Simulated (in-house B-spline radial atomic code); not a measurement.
## The einsteinium ion Es⁶⁺: [Rn] (5f5/2)6 (5f7/2)1

All numbers are computed (Dirac-Hartree-Fock, average of the jj configuration; Fermi nucleus of rms radius 5.85048 fm) with a radial B-spline atomic code at the basis-set limit, not measured.

Z_r = [3n² - l(l+1)]/(2<r>); Z_e = n√(-2ε); the last column is Slater's effective charge. Values are occupation-weighted means over j. An effective charge above Z reflects the relativistic contraction of the inner shells.

```csv
shell,electrons,ε (eV),<r> (bohr),Z_r,Z_e,Slater
1s,2,-139560,0.0122,122.94,101.28,98.70
2s,2,-27094,0.0503,119.29,89.25,94.85
2p,6,-22471,0.04777,104.66,81.28,94.85
3s,2,-7155.2,0.1314,102.76,68.80,87.75
3p,6,-5857.2,0.1363,91.74,62.25,87.75
3d,10,-4616.1,0.1263,83.12,55.26,77.85
4s,2,-2012.7,0.2837,84.60,48.65,71.25
4p,6,-1577.5,0.3057,75.24,43.07,71.25
4d,10,-1110.9,0.3188,65.87,36.14,59.85
4f,14,-669.22,0.3098,58.10,28.05,48.45
5s,2,-545.11,0.581,64.55,31.65,41.35
5p,6,-400.95,0.6495,56.20,27.14,41.35
5d,10,-237.37,0.7529,45.82,20.88,27.85
6s,2,-148.65,1.229,43.93,19.83,15.30
6p,6,-106.4,1.443,36.74,16.78,15.30
5f,7,-97.152,0.9761,32.27,13.36,18.90
```

The least bound orbital is 5f7/2 at -93.35 eV, while the most diffuse is 6p3/2 (<r> = 1.505 bohr against 0.9967 bohr): energy order and size order differ.

For the 1s electron the small component carries 15.1 % of the norm, the zero-frequency Breit interaction raises the level by 663.2 eV, self-energy by 475.5 eV, and vacuum polarisation lowers it by 132.9 eV.

The density falls to 0.001 bohr⁻³ at 2.975 bohr; Σ<r²> = 39.051 bohr² gives, by the non-relativistic formula and without the paramagnetism of open shells, a Langevin diamagnetic susceptibility of -30.93×10⁻⁶ cm³/mol.

Cost: the calculation behind this took 2.4 s on one thread (processor not recorded).
